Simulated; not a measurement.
Reaction (cleavage of the Si–Si bond): `N[SiH2][SiH](F)[SiH3]` + `C=N` → `C=N[SiH2]N` + `F[SiH2][SiH3]`

Computed with an electronic-structure code on PBE0-D4/def2-TZVP structures; ΔE is electronic, products minus reactants. CCSD(T)/CBS adds triple-zeta CCSD(T) − MP2 to the extrapolated MP2 energy (def2 sets, frozen cores). This one scheme is used for every species. Functionals use def2-TZVPP. B3LYP here is the variant with VWN-RPA as its local correlation; programs differ in this. One conformer a species, not always the lowest.

```json
{"level": "PBE-D4", "ΔE (kJ/mol)": "-36.4", "difference from CCSD(T)/CBS": "19.9"}
{"level": "PBE0-D4", "ΔE (kJ/mol)": "-42.8", "difference from CCSD(T)/CBS": "13.5"}
{"level": "B2PLYP", "ΔE (kJ/mol)": "-61.9", "difference from CCSD(T)/CBS": "-5.6"}
{"level": "B3LYP", "ΔE (kJ/mol)": "-57.8", "difference from CCSD(T)/CBS": "-1.5"}
{"level": "MP2/def2-TZVPP", "ΔE (kJ/mol)": "-66.7", "difference from CCSD(T)/CBS": "-10.4"}
{"level": "SCS-MP2/def2-TZVPP", "ΔE (kJ/mol)": "-67.5", "difference from CCSD(T)/CBS": "-11.2"}
{"level": "CCSD/def2-TZVPP", "ΔE (kJ/mol)": "-58.9", "difference from CCSD(T)/CBS": "-2.6"}
{"level": "HF/def2-QZVPP", "ΔE (kJ/mol)": "-77.3", "difference from CCSD(T)/CBS": "-21.0"}
{"level": "MP2/CBS(def2)", "ΔE (kJ/mol)": "-66.2", "difference from CCSD(T)/CBS": "-9.9"}
{"level": "CCSD/CBS(def2)", "ΔE (kJ/mol)": "-58.4", "difference from CCSD(T)/CBS": "-2.1"}
{"level": "CCSD(T)/CBS", "ΔE (kJ/mol)": "-56.3", "difference from CCSD(T)/CBS": "0"}
```

Largest T1 diagnostic among the species: 0.013.

From PBE to PBE0 (25 % exact exchange), in def2-TZVPP and without D4, ΔE moves by −6.6 kJ/mol. The D4 term adds +3.5 kJ/mol with B3LYP and +2.3 kJ/mol with PBE0; it sums over pairs of atoms, weighted by their polarisabilities, and B3LYP, whose exchange is more repulsive, gets the larger term. In def2-TZVPP, CCSD(T) changes the Hartree–Fock value by +19.2 kJ/mol (the triples alone add +2.1 kJ/mol) and MP2 changes it by +9.3 kJ/mol.

CCSD(T)/CBS has its own doubt, a few kJ/mol and more with outer-core shells, so smaller differences from it don't rank the levels.

Wall-clock times of runs on species here (5 to 13 atoms): PBE0-D4/def2-TZVPP single point (4 runs), 0.8 to 5.5 s each on 2 to 4 threads; PBE-D4/def2-TZVPP single point (4 runs), 1.2 to 3.8 s each on 2 to 4 threads; MP2/def2-QZVPP single point (3 runs), 8.5 to 33 s each on 2 to 4 threads; CCSD(T)/def2-QZVPP single point, 21 s on 2 threads; CCSD(T)/def2-TZVPP single point (4 runs), 2.5 s to 5.9 min each on 2 to 4 threads; PBE0-D4/def2-TZVP vibrational analysis (3 runs), 11 s to 2.3 min each on 2 threads. They ran on Arm Neoverse V1 or Intel Xeon Platinum 8488C (where recorded). Some hosts were shared, so the times are rough. The program was a development build.
